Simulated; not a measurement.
Neutral promethium, 61 electrons, occupied as [Xe] 4f5.25 6s1.75 (fractional occupations, a model configuration). All-electron calculation, scalar-relativistic Kohn-Sham, LDA (Slater exchange, Perdew-Wang correlation), spin-polarised, spherical densities, point nucleus; open shells are filled with parallel spins first (spin-orbit coupling, left out, can overturn this in heavy ions). Program: a radial shooting solver on a logarithmic mesh with Libxc functionals.

Local quantities along the radius. ELF = 1/(1 + alpha^2) is the electron localisation function; alpha = (tau - tau_W)/tau_unif compares the Pauli kinetic energy density with that of the uniform gas (summed over spins); 4 pi r^2 rho is in e/bohr. tau is taken from the large components.

r (bohr)    ELF    alpha  4 pi r^2 rho
0.002095  0.999  0.02691         11.13
0.002862  0.999  0.03043         17.71
0.003879  0.999  0.03633         26.95
0.005299  0.998  0.04700         39.61
0.007239  0.996  0.06704         54.68
0.00989   0.988   0.1084         69.44
0.01351   0.960   0.2038         79.23
0.01846   0.835   0.4447         79.93
0.02522   0.507   0.9858         73.64
0.03445   0.325    1.442         72.14
0.04707   0.499    1.002         86.43
0.06379   0.727   0.6134         104.7
0.08714   0.670   0.7017         100.6
0.119     0.361    1.330         81.11
0.1626    0.490    1.020         85.81
0.2222    0.748   0.5809         90.32
0.3035    0.480    1.041         54.94
0.4147    0.269    1.648         36.51
0.5665    0.722   0.6203         43.02
0.774     0.592   0.8306         28.46
1.049     0.311    1.488         13.85
1.433     0.557   0.8910         9.053
1.958     0.575   0.8593         4.695
2.675     0.176    2.160         1.580
3.654     0.181    2.124        0.6901
4.992     0.767   0.5516        0.3808
6.819     0.905   0.3242        0.1196
9.316     0.614   0.7928       0.01525
12.73     0.019    7.128     0.0006332

On this mesh the ELF has minima near r = 0.034, 0.14, 0.35, 1.0, 3.1 bohr, which separate the shells, and maxima near 0.075 (0.74), 0.22 (0.75), 0.57 (0.72), 1.7 (0.64), 6.8 (0.90).

Time and hardware: the run behind this took 0.35 s of wall time on one thread (processor not recorded).
